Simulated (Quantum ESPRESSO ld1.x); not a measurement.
Species: the protactinium ion Pa54+. Configuration: [Kr] 4d1. All-electron calculation, scalar-relativistic Kohn-Sham, LDA (Slater exchange, VWN5 correlation), spin-polarised, spherical densities, point nucleus; open shells are filled with parallel spins first. Program: ld1.x of Quantum ESPRESSO 7.5.

Unscreened Slater integrals over Kohn-Sham orbitals (hartree). They are taken over the spin-up orbitals.

\begin{tabular}{lr}
integral & value \\ \hline
F0(4d,4d) & 2.9189 \\
F2(4d,4d) & 1.4810 \\
F4(4d,4d) & 1.0110 \\
F0(4d,4p) & 2.8971 \\
F2(4d,4p) & 1.4747 \\
G1(4d,4p) & 1.8199 \\
G3(4d,4p) & 1.1711 \\
F0(4d,4s) & 2.9603 \\
G2(4d,4s) & 1.4686 \\
F0(4d,3d) & 3.7221 \\
F2(4d,3d) & 1.1377 \\
F4(4d,3d) & 0.57907 \\
G0(4d,3d) & 0.35786 \\
G2(4d,3d) & 0.46432 \\
G4(4d,3d) & 0.36849 \\
F0(4p,4p) & 2.8857 \\
F2(4p,4p) & 1.4940 \\
F0(4p,4s) & 2.9458 \\
G1(4p,4s) & 1.9706 \\
F0(4p,3d) & 3.6491 \\
F2(4p,3d) & 1.0702 \\
G1(4p,3d) & 0.34533 \\
G3(4p,3d) & 0.35180 \\
F0(4s,4s) & 3.0130 \\
F0(4s,3d) & 3.7624 \\
G2(4s,3d) & 0.37039 \\
F0(3d,3d) & 6.5924 \\
F2(3d,3d) & 3.3801 \\
F4(3d,3d) & 2.1798 \\
\end{tabular}

Derived for the open shells (J is the average intra-shell exchange parameter used in DFT+U). 4d: Racah B = F2/49 - 5 F4/441 = 0.01876 hartree, C = 35 F4/441 = 0.08024 hartree, C/B = 4.28, F4/F2 = 0.683, J = (F2 + F4)/14 = 0.1780 hartree.

Cost: the run behind this took 0.73 s of wall time on one thread (processor not recorded).
